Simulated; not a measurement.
A set of 12 reactions (substitution), with CCSD(T)/CBS values in kJ/mol:

```json
{"reaction": "`C=CC(=O)OC` + `BNC=C` → `BN(C)C=C` + `C=CC(=O)O`", "ΔE": "-20.2"}
{"reaction": "`COC(F)(F)[SiH3]` + `[O]=[Mo]([OH])([OH])([Cl])[Cl]` → `C[O][Mo](=[O])([OH])([Cl])[Cl]` + `OC(F)(F)[SiH3]`", "ΔE": "-16.6"}
{"reaction": "`CN(C)B(Cl)Cl` + `[OH][GeH2][SeH]` → `C[Se][GeH2][OH]` + `CNB(Cl)Cl`", "ΔE": "-20.6"}
{"reaction": "`COB(C)[SiH3]` + `[O]=[Mo]([OH])([F])=[S]` → `C[O][Mo](=[O])([F])=[S]` + `CB(O)[SiH3]`", "ΔE": "-17.9"}
{"reaction": "`C[Se][SiH2]F` + `NC(N)O` → `COC(N)N` + `F[SiH2][SeH]`", "ΔE": "26.5"}
{"reaction": "`[CH3][InH][C]#CS` + `BO` → `BOC#CS` + `[CH3][InH2]`", "ΔE": "168.8"}
{"reaction": "`COCCF` + `C[NH][GaH2]` → `C[N]([GaH2])CF` + `COC`", "ΔE": "-0.4"}
{"reaction": "`CC(C)(C)C[Si](F)(F)F` + H₂S → `CC(C)(C)CS` + `F[SiH](F)F`", "ΔE": "52.5"}
{"reaction": "`Cc1cccc(C(=O)O)c1` + HBr → `O=C(O)c1cccc(Br)c1` + CH₄", "ΔE": "15.4"}
{"reaction": "`CC(N)[SeH]` + H₂S → `NC(S)[SeH]` + CH₄", "ΔE": "3.8"}
{"reaction": "`CCCOCCC` + `C[SiH](O)F` → `CCO[SiH](C)F` + `CCCOC`", "ΔE": "51.0"}
{"reaction": "`F[CH2][Al]1[CH2][CH2]1` + HI → `I[CH2][Al]1[CH2][CH2]1` + H–F", "ΔE": "-104.3"}
```

Gas-phase electronic energies from the program, PBE0-D4/def2-TZVP geometries. CCSD(T)/CBS is the MP2 limit (def2-TZVPP, def2-QZVPP) plus CCSD(T) − MP2 in def2-TZVPP, frozen cores. This one scheme is used for every species. DFT in def2-TZVPP. B3LYP here is the variant with VWN-RPA as its local correlation; programs differ in this. def2 core potentials past Kr. For Br, Ga, Ge, I, In, Mo, Se outer-core shells are correlated without core-valence functions, which leaves a few kJ/mol of doubt a bond. Scalar relativity is left out up to krypton. One conformer a species, not always the lowest. Close contacts that the SMILES don't draw, and that count in the energies: Al···F 2.09 Å in `F[CH2][Al]1[CH2][CH2]1`; Al···I 2.87 Å in `I[CH2][Al]1[CH2][CH2]1`.

(1) Give the mean, mean absolute and largest difference (level minus CCSD(T)/CBS, kJ/mol) for: PBE-D4, r2SCAN-D4, PBE0-D4, B3LYP-D4, ωB97X-V, ωB97M-V, PBE, r2SCAN, MP2/def2-TZVPP, CCSD/def2-TZVPP, HF/def2-QZVPP, MP2/def2-QZVPP, HF/CBS(def2), MP2/CBS(def2). (Estimate.)

The largest T1 diagnostic in the set is 0.025, for `[O]=[Mo]([OH])([F])=[S]` (customary mark 0.02).

CCSD(T)/CBS is a level of theory with its own doubt, and the functionals carry their triple-zeta basis error, so these figures describe this set and don't rank the functionals.

## Answers

(1) The calculation gave: 
```json
{"level": "PBE-D4", "mean": "-3.0", "mean absolute": "6.8", "largest": "-27.3"}
{"level": "r2SCAN-D4", "mean": "-0.7", "mean absolute": "6.2", "largest": "20.0"}
{"level": "PBE0-D4", "mean": "-1.6", "mean absolute": "4.6", "largest": "-23.4"}
{"level": "B3LYP-D4", "mean": "-1.7", "mean absolute": "7.4", "largest": "23.5"}
{"level": "ωB97X-V", "mean": "1.0", "mean absolute": "6.7", "largest": "29.0"}
{"level": "ωB97M-V", "mean": "1.5", "mean absolute": "5.4", "largest": "23.8"}
{"level": "PBE", "mean": "-2.4", "mean absolute": "7.2", "largest": "-27.9"}
{"level": "r2SCAN", "mean": "-0.6", "mean absolute": "6.2", "largest": "21.4"}
{"level": "MP2/def2-TZVPP", "mean": "-1.8", "mean absolute": "4.4", "largest": "8.9"}
{"level": "CCSD/def2-TZVPP", "mean": "1.8", "mean absolute": "3.6", "largest": "15.3"}
{"level": "HF/def2-QZVPP", "mean": "2.2", "mean absolute": "10.8", "largest": "35.5"}
{"level": "MP2/def2-QZVPP", "mean": "-2.1", "mean absolute": "5.2", "largest": "-12.1"}
{"level": "HF/CBS(def2)", "mean": "2.2", "mean absolute": "10.8", "largest": "35.5"}
{"level": "MP2/CBS(def2)", "mean": "-2.4", "mean absolute": "5.9", "largest": "-16.5"}
```

Wall-clock times of runs on species here (2 to 21 atoms): PBE-D4/def2-TZVPP single point (46 runs), 0.2 to 11 s each on 2 to 5 threads, plus one NVIDIA H100 GPU for 7 of the runs; r2SCAN-D4/def2-TZVPP single point (46 runs), 0.45 to 13 s each on 2 to 5 threads, plus one NVIDIA H100 GPU for 7 of the runs; CCSD(T)/def2-QZVPP single point (6 runs), 0.75 to 37 s each on 2 threads; wB97M-V/def2-TZVPP single point (46 runs), 0.55 to 23 s each on 2 to 5 threads, plus one NVIDIA H100 GPU for 7 of the runs; PBE0-D4/def2-TZVP relaxation (46 runs), 0.6 s to 3.8 min each on 2 to 5 threads, plus one NVIDIA H100 GPU for 8 of the runs; PBE0-D4/def2-TZVP vibrational analysis (36 runs), 1.2 s to 5.2 min each on 2 to 5 threads, plus one NVIDIA H100 GPU for 2 of the runs. They ran on various AMD EPYC, Arm Neoverse and Intel Xeon processors (where recorded). Some hosts and some GPUs were shared, and the program was a development build.
